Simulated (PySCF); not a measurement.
Stepwise substitution at one centre (Ge F-OCH3). All species are isolated molecules in the gas phase. One relaxed conformer stands for each flexible species; it need not be the lowest. Strings in code marks are SMILES. All members: neutral, multiplicity 1. Level: B3LYP-D3(BJ)/def2-TZVP // B3LYP-D3(BJ)/def2-SVP (PySCF), beside PBE-D3(BJ)/def2-TZVP // B3LYP-D3(BJ)/def2-SVP (PySCF) at the same geometries. B3LYP has the VWN-RPA correlation part, as in Gaussian.  Orbital energies are measured against the vacuum level.

```json
[
 {"species": "`[F][Ge]([F])([F])[F]`", "HOMO, PBE (eV)": "-10.47", "HOMO, B3LYP-D3(BJ) (eV)": "-12.35"},
 {"species": "`C[O][Ge]([F])([F])[F]`", "HOMO, PBE (eV)": "-7.67", "HOMO, B3LYP-D3(BJ) (eV)": "withheld"},
 {"species": "`C[O][Ge]([F])([F])[O]C` (C–O–Ge–F torsion 170°, F–Ge–O–C torsion 67°)", "HOMO, PBE (eV)": "-7.15", "HOMO, B3LYP-D3(BJ) (eV)": "-8.57"},
 {"species": "`C[O][Ge]([F])([O]C)[O]C`", "HOMO, PBE (eV)": "-6.77", "HOMO, B3LYP-D3(BJ) (eV)": "-8.17"},
 {"species": "`C[O][Ge]([O]C)([O]C)[O]C`", "HOMO, PBE (eV)": "-6.45", "HOMO, B3LYP-D3(BJ) (eV)": "-7.81"}
]
```

Fit y = a + b·x, y being the HOMO at the first level, to the 4 complete rows by least squares, with x = the PBE value in eV. Give a, b and the rms residual, and predict the withheld value.

Means of the 4 rows: x̄ = -7.71, ȳ = -9.225 eV. Σ(x − x̄)² = 10.402 and Σ(x − x̄)(y − ȳ) = 11.766, so b = 1.131 and a = ȳ − b·x̄ = -0.505 eV. The rms residual is 0.013 eV. At x = -7.67 the line gives -9.18 eV. The run for `C[O][Ge]([F])([F])[F]` gave -9.13 eV, so the line is off by 0.05 eV, more than twice the rms residual.

Codes: PySCF.
